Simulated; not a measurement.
A set of 12 reactions (redistribution), with CCSD(T)/CBS values in kJ/mol:

```tsv
reaction	ΔE
`C[CH](F)[InH][F]` + `[NH2][GaH][SeH]` → `[F][InH][SeH]` + `C[CH](F)[GaH][NH2]`	-14.1
`CC1=CC(C)=[O+][B-](C)(C)O1` + `C[S][Al]([CH3])[F]` → `CSB(C)C` + `CC1=CC(C)=[O+][Al-]([CH3])([F])[O]1`	-104.5
`[Cl][Ge]([Cl])([Cl])[c]1ccccc1` + `[Cl][Sn]([Cl])([Cl])[I]` → `[Cl][Ge]([Cl])([Cl])[I]` + `[Cl][Sn]([Cl])([Cl])[c]1ccccc1`	37.4
`C=N[SiH](N)F` + `C[Si](C)(F)Cl` → `C=N[SiH](C)F` + `C[Si](N)(F)Cl`	-0.2
`C=[CH][GeH]([Cl])[Cl]` + `[GeH3][Se][GeH3]` → `[Cl][GeH]([Cl])[GeH3]` + `C=C[Se][GeH3]`	68.6
`C=N[SiH](N)F` + `C[SiH2]C=N` → `N=C[SiH](N)F` + `C=N[SiH2]C`	5.6
`C=N[SiH](N)F` + `COB(O)F` → `C=N[SiH](O)F` + `COB(N)F`	-20.9
`CC1=CC(C)=[O+][Al-]([Cl])([Cl])[O]1` + `[OH][GeH2][F]` → `CC1=CC(C)=[O+][Al-]([OH])([Cl])[O]1` + `[F][GeH2][Cl]`	4.2
`C#[C][GeH]([C]#C)[C]#C` + `C#C[Si](F)(F)Cl` → `C#[C][Ge]([C]#C)([C]#C)[C]#C` + `F[SiH](F)Cl`	23.0
`C[Si]1([SiH3])CC1` + `COB(Cl)Cl` → `C[Si]1(C)CC1` + `[SiH3]OB(Cl)Cl`	-174.2
`[F][SnH2][PH]S` + `[F][GaH2]` → `[F][SnH2][F]` + `S[PH][GaH2]`	8.5
`C=N[SiH](N)F` + `C[SiH](N)[GeH2][NH2]` → `C=N[Si](N)(N)F` + `C[SiH](N)[GeH3]`	-79.6
```

Computed with an electronic-structure code on PBE0-D4/def2-TZVP structures; ΔE is electronic, products minus reactants. CCSD(T)/CBS adds triple-zeta CCSD(T) − MP2 to the extrapolated MP2 energy (def2 sets, frozen cores). This one scheme is used for every species. DFT in def2-TZVPP. B3LYP here is the variant with VWN-RPA as its local correlation; programs differ in this. Elements past krypton have def2 core potentials. For Ga, Ge, I, In, Se, Sn outer-core shells are correlated without core-valence functions, which leaves a few kJ/mol of doubt a bond. Scalar relativity is left out up to krypton. One conformer a species, not always the lowest. Close contacts that the SMILES don't draw, and that count in the energies: Ga···S 2.53 Å in `S[PH][GaH2]`.

Problem. Give the mean, mean absolute and largest difference (level minus CCSD(T)/CBS, kJ/mol) for: r2SCAN-D4, PBE0-D4, B3LYP-D4, B2PLYP, PBE, r2SCAN, PBE0, HF/def2-TZVPP, MP2/def2-TZVPP, SCS-MP2/def2-TZVPP, CCSD(T)/def2-TZVPP, SCS-MP2/def2-QZVPP, MP2/CBS(def2), CCSD/CBS(def2). (Best estimate.)

Solution. The program gave:
```
             level  mean  mean absolute  largest
         r2SCAN-D4  -0.7            3.8      8.4
           PBE0-D4   1.4            4.0     19.2
          B3LYP-D4  -0.2            4.5     12.2
            B2PLYP  -0.5            3.0     10.5
               PBE   1.4            6.6     30.2
            r2SCAN  -0.8            4.1      8.3
              PBE0   1.2            4.3     19.3
     HF/def2-TZVPP  -0.4            8.0    -27.1
    MP2/def2-TZVPP   0.0            4.0     -8.6
SCS-MP2/def2-TZVPP   0.1            3.8     10.2
CCSD(T)/def2-TZVPP   0.4            2.4     -5.9
SCS-MP2/def2-QZVPP  -0.3            3.1     -9.5
     MP2/CBS(def2)  -0.4            2.3    -11.9
    CCSD/CBS(def2)  -0.3            1.6     -4.5
```

The largest T1 diagnostic in the set is 0.015, for `CC1=CC(C)=[O+][B-](C)(C)O1` (customary mark 0.02).

CCSD(T)/CBS is a level of theory with its own doubt, and the functionals carry their triple-zeta basis error, so these figures describe this set and don't rank the functionals.

Wall-clock times of runs on species here (4 to 23 atoms): PBE0-D4/def2-TZVPP single point (45 runs), 0.95 to 12 s each on 2 to 4 threads, plus one NVIDIA H100 GPU for 8 of the runs; r2SCAN-D4/def2-TZVPP single point (45 runs), 1.6 to 12 s each on 2 to 4 threads, plus one NVIDIA H100 GPU for 8 of the runs; CCSD(T)/def2-QZVPP single point (4 runs), 3.1 to 24 s each on one NVIDIA H100 GPU, with 2 threads; MP2/def2-QZVPP single point (41 runs), 4.3 to 48 s each on 2 to 4 threads, plus one NVIDIA H100 GPU for 8 of the runs; CCSD(T)/def2-TZVPP single point (45 runs), 2.6 s to 9.4 min each on 2 to 4 threads, plus one NVIDIA H100 GPU for 11 of the runs; PBE0-D4/def2-TZVP vibrational analysis (37 runs), 9.5 s to 5.2 min each on 2 to 4 threads, plus one NVIDIA H100 GPU for 3 of the runs. They ran on various AMD EPYC, Arm Neoverse and Intel Xeon processors (where recorded). Some hosts and some GPUs were shared, so the times are rough. The program was a development build.
